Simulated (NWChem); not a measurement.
```csv
,SMILES,formula,geometry optimised at
A,C=CO[SiH2]F,C2H5FOSi,PBE0/def2-SVP
B,[CH3][AlH2],CH5Al,PBE0/def2-SVP
C,N1(C)CSC1,C3H7NS,PBE0/def2-SVP
D,CC#CB(F)N,C3H5BFN,PBE-D3(BJ)/def2-SVP
```

Rank by dipole moment, lowest first, as NWChem gives it at M05-2X/6-31G*. Flexible species stand in one conformer each, which need not be the lowest.

B (0.80 D), A (1.51 D), C (2.04 D), D (2.51 D)
